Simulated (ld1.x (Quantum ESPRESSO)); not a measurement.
**Scattering properties, ultrasoft potential for promethium**

| Property | Result |
| --- | --- |
| Element | Pm (Z = 61) |
| Generator | ld1.x (Quantum ESPRESSO) 7.5 |
| Type | ultrasoft |
| Functional | PBE |
| Relativity | scalar-relativistic |
| Frozen core | [Kr] 4d10 |
| Valence charge | 15 |
| Reference configuration | 4f5 5s2 5p6 5d0.5 6s1.5 6p0 |
| Partial waves | 5s (bound): rcut 1.95, rcutus 2.25 bohr; 6s (bound): rcut 1.95, rcutus 2.25 bohr; 5p (bound): rcut 2.25, rcutus 2.65 bohr; 6p (bound, empty): rcut 2.25, rcutus 2.65 bohr; 5d (bound): rcut 2.55, rcutus 2.70 bohr; 5d channel at 1.45 Ry: rcut 2.55, rcutus 2.70 bohr; 4f (bound): rcut 1.05, rcutus 1.15 bohr; 4f channel at 0.2 Ry: rcut 1.05, rcutus 1.15 bohr |
| Local potential | all-electron potential smoothed inside 1.65 bohr (lloc = -1) |
| Core correction | none |
| Augmentation charge | PSQ, radius 0.90 bohr |

The phase is arctan(r·u′/u) with u = r·R(r), unwrapped; energies in Ry, scanned from -5 to 5 Ry. A pole is an energy at which the radial function vanishes at the test radius. The pseudo phase is shifted by a multiple of π to meet the all-electron one at the reference energy, and phase errors are pseudo minus all-electron; the curves can meet again beyond the range given. Levels narrower than the energy grid can be missing from the lists of poles. Where the grid stepped over a known ghost or core level, its pole and its step of π were put in at the level’s energy.

Question: For each channel, where are the poles, and over which energies does the pseudopotential scatter like the atom?

Answer:

```
channel  radius (bohr)  reference energy (Ry)  poles, all-electron       poles, pseudo  unbroken range about the reference energy with phases within 0.05 rad  phase error 1 Ry above the reference energy (rad)
      s           2.95                  -0.24          -2.95, 2.89  -2.95, -2.24, 2.96                                                             above -2.2                                             +0.002
      p           2.95                  -0.08          -1.41, 4.19         -1.41, 3.29                                                              below 0.9                                             -0.044
      d           2.95                  -0.11                 0.81                0.81                                                        the whole range                                             +0.000
      f           2.95                  -0.11          -0.06, 3.54         -0.06, 3.54                                                        the whole range                                             -0.000
```

Note: ghost state, extra bound levels that the all-electron valence spectrum of the same l lacks: s at -30.4 eV (p not tested). A true bound ghost makes a file unfit for plane-wave use. Its overlap operator is not positive definite in a basis up to 400 Ry (lowest eigenvalue p -0.15), so the file is unfit for use: the generalised eigenproblem breaks down once the basis is large enough, and its test numbers describe a broken file.

Phases in the s channel:

| E (Ry) | all-electron | pseudo |
| --- | --- | --- |
| -5.00 | 1.398 | 4.539 |
| -4.74 | 1.390 | 4.532 |
| -4.48 | 1.382 | 4.523 |
| -4.22 | 1.371 | 4.512 |
| -3.96 | 1.356 | 4.498 |
| -3.70 | 1.334 | 4.476 |
| -3.44 | 1.288 | 4.429 |
| -3.18 | 1.010 | 4.152 |
| -2.92 | -1.612 | 1.530 |
| -2.66 | -1.725 | 1.417 |
| -2.40 | -1.765 | 1.377 |
| -2.14 | -1.793 | -1.792 |
| -1.88 | -1.820 | -1.819 |
| -1.62 | -1.849 | -1.849 |
| -1.36 | -1.884 | -1.884 |
| -1.10 | -1.929 | -1.928 |
| -0.84 | -1.989 | -1.989 |
| -0.58 | -2.079 | -2.079 |
| -0.32 | -2.224 | -2.224 |
| -0.06 | -2.486 | -2.486 |
| 0.20 | -2.975 | -2.974 |
| 0.46 | -3.620 | -3.618 |
| 0.72 | -4.065 | -4.063 |
| 0.98 | -4.301 | -4.299 |
| 1.24 | -4.434 | -4.432 |
| 1.50 | -4.518 | -4.516 |
| 1.76 | -4.576 | -4.574 |
| 2.02 | -4.619 | -4.616 |
| 2.28 | -4.653 | -4.649 |
| 2.54 | -4.681 | -4.677 |
| 2.80 | -4.705 | -4.700 |
| 3.06 | -4.726 | -4.720 |
| 3.32 | -4.746 | -4.739 |
| 3.58 | -4.765 | -4.757 |
| 3.84 | -4.784 | -4.774 |
| 4.10 | -4.804 | -4.791 |
| 4.36 | -4.825 | -4.809 |
| 4.62 | -4.850 | -4.828 |
| 4.88 | -4.878 | -4.849 |

Cost: the calculation behind this took 2.8 s of wall time on one thread (processor not recorded).
